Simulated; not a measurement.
Results of a calculation; reference values are marked as such.
Correlation energies from several functionals, in hartree. Species: Cl2+ [Ne] 3s2 3p3; Br5+ [Ar] 3d10 4s2; Ti4+ [Ar]. Level of theory: non-relativistic Kohn-Sham, PBE, spin-polarised, spherical densities, point nucleus (a radial shooting solver on a logarithmic mesh with Libxc functionals). Every spin shell is full or empty, so the densities are truly spherical. Functionals are evaluated on that one density, not self-consistently.

| functional | Cl2+ | Br5+ | Ti4+ |
|---|---|---|---|
| PW92 | -1.1953 | -2.9042 | -1.5857 |
| VWN5 | -1.2015 | -2.9177 | -1.5933 |
| PZ | -1.1892 | -2.9019 | -1.5827 |
| Wigner | -0.70539 | -1.6198 | -0.95744 |
| Chachiyo | -1.1713 | -2.8651 | -1.5602 |
| PBE | -0.55402 | -1.5107 | -0.76557 |
| LYP | -0.60591 | -1.5261 | -0.81472 |
| PW91 | -0.61245 | -1.6501 | -0.84359 |
| AM05 | -1.0837 | -2.6826 | -1.4454 |
| OP (B88) | -0.57970 | -1.4776 | -0.79828 |
| TPSS | -0.56011 | -1.5148 | -0.77004 |
| revTPSS | -0.57392 | -1.5348 | -0.78479 |
| SCAN | -0.55292 | -1.5197 | -0.74924 |
| B95 | -0.65499 | -1.8623 | -0.93050 |
| Tao-Mo | -0.50802 | -1.4470 | -0.71181 |

Cost: 3 timed runs behind this took 0.12 to 0.17 s of wall time each, on one thread (processor not recorded).
